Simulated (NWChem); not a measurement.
|  | SMILES | formula | geometry optimised at |
|---|---|---|---|
| A | [Br][Be][F] | BeBrF | PBE0/def2-SVP |
| B | CO/C=N/[SiH3] | C2H7NOSi | PBE0/def2-SVP |
| C | O=C=NB(Cl)O | CHBClNO2 | PBE0/def2-SVP |
| D | NBC=C | C2H6BN | B3LYP/6-31G* (spherical d) |

Question: Rank by dipole moment, lowest first, as NWChem gives it at BLYP/6-31G*. Flexible species stand in one conformer each, which need not be the lowest.

Answer: A (0.09 D), B (1.13 D), D (1.80 D), C (2.21 D)
